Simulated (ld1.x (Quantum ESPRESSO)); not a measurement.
**Pseudopotential generation for cadmium: RRKJ, PBEsol, scalar-relativistic.**

cadmium (Cd), norm-conserving RRKJ (Kleinman–Bylander form), made with ld1.x (Quantum ESPRESSO) 7.5 (PBEsol, scalar-relativistic). Core [Kr], reference 4d10 5s2 5p0. Waves: 5s (bound): rc 2.55 bohr; 5p (bound, empty): rc 2.30 bohr; 4d (bound): rc 1.80 bohr. Local part: the d channel. Core correction: none. rho0 = 0.001.

All-electron outer shells of the reference configuration (PBEsol, scalar-relativistic, ld1.x):

| shell | level (eV) | outermost node (bohr) | outermost maximum (bohr) |
| --- | --- | --- | --- |
| 4s | -105.81 | 0.43 | 0.79 |
| 4p | -66.89 | 0.43 | 0.84 |
| 4d | -11.73 | 0.42 | 0.98 |
| 5s | -5.70 | 1.07 | 2.32 |
| 5p | -1.14 | 1.20 | 3.29 |

Problem. Estimate the cutoffs (Ry, on a coarse ladder) from which the occupation-weighted sum of valence levels, in a spherical-Bessel basis at the reference potential, stays within 10 and 1 mRy of its value at 400 Ry.

Solution. 70 Ry and 100 Ry.

Problem. What does a ghost test show?

Solution. Ghost states, extra bound levels that the all-electron valence spectrum of the same l lacks: s at -127.6 eV, p at -35.1 eV. A true bound ghost makes a file unfit for plane-wave use.

Problem. Which valence shell sets the plane-wave cutoff?

Solution. 4d: its level needs 70 Ry to come within 1 mRy, against 21 Ry for 5s.

Its largest configuration-test error is -65 meV (4d9 5s2 5p0). 1 of 7 tests not solved or not reliable. Not counted: 4d10 5s0 5p1 (solver errors, printed error -311 meV).

Run time: the run behind this took 7.2 s of wall time on one thread (processor not recorded).
